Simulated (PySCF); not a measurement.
Finite-field polarisability of P⁺ (phosphorus, charge +1)

[Ne] 3s2 3p2, high-spin 3P determinant. All numbers are calculated (PySCF 2.14, the spin-free X2C one-electron Hamiltonian (Gaussian nucleus), in aug-cc-pVTZ-DK (6s5p3d2f, 50 functions)). Frozen: [Ne]. Energy changes in a uniform field (μhartree):

| axis | F (au) | HF | MP2 | CCSD | CCSD(T) |
| --- | --- | --- | --- | --- | --- |
| x | 0.0038 | -100.941 | -97.513 | -97.081 | -97.051 |
| x | 0.0076 | -403.810 | -390.111 | -388.378 | -388.261 |
| y | 0.0037 | -100.136 | -97.592 | -96.550 | -96.501 |
| y | 0.0074 | -400.693 | -390.521 | -386.355 | -386.159 |

By symmetry the remaining axis equals y.

Derive α along x at CCSD(T) from the two fields.

With ΔE = −αF²/2 − γF⁴/24, α = −(16 ΔE(F) − ΔE(2F))/(6F²) = 13.44 bohr³.

And the mean polarisability at each level?

The components xx, yy, zz at CCSD(T) are 13.44, 14.10, 14.10, the third axis being equal by symmetry to one of the two computed. Means: HF 14.41, MP2 14.01, CCSD 13.88, CCSD(T) 13.88 bohr³.
